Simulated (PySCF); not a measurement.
Pivaloyl fluoride, C5H9FO.
Bonds: C1–C2, C2–C3, C2–C4, C2–C5, C5–O6 (double), C5–F7. Hydrogens: H8, H9, H10 on C1; H11, H12, H13 on C3; H14, H15, H16 on C4.

Computed with PySCF at wB97X-D/pcSseg-2, non-relativistic, on one gas-phase PBE0-D3(BJ)/def2-TZVP geometry that isn't relaxed in the solvent. The solvent is an IEF-PCM continuum (cavity from Bondi-type radii × 1.2). The model holds no explicit solvent molecules, cavitation or dispersion.

Gas phase at wB97X-D/pcSseg-2: HOMO -10.59 eV, LUMO 1.59 eV, dipole 3.13 D.

Q: What does the continuum do to the energy, the frontier levels and the dipole at wB97X-D/pcSseg-2 in chloroform?

A: 
```tsv
solvent	ε	E(solvent) − E(gas) (kcal/mol)	polarisation term (kcal/mol)	distortion of the solute (kcal/mol)	HOMO (eV)	LUMO (eV)	dipole (D)
chloroform	4.711	-3.27	-3.64	0.37	-10.67	1.56	3.72
```

Polarisation term: ½ Σ q·V over the induced surface charges. Distortion: the rise of the solute's own energy as its density leaves the gas-phase optimum.

Q: Which radius a makes the point-dipole formula ΔE = −[(ε − 1)/(2ε + 1)]·μ²/a³ give the value in chloroform, with the gas-phase dipole?

A: μ = 1.233 au and |ΔE| = 0.00521 Eh give a = 2.49 Å; the farthest nucleus lies 2.52 Å from the centroid of the nuclei. The formula assumes a rigid point dipole at the centre of a sphere.

The values belong to the conformer `[CH3:1][C:2]([CH3:3])([CH3:4])[C:5](=[O:6])[F:7]`: C1–C2–C5–O6 0°.

wB97X-D is run here without its empirical dispersion term; that term would change no orbital, density or response property at a fixed geometry.

Of two timed runs behind this (wB97X-D/pcSseg-2 NMR shielding; inputs of 16 atoms), the shorter needed 62 s of wall time and the longer 67 s, on one thread of AMD EPYC 9R45. The hosts were shared with other jobs, which can slow a run.
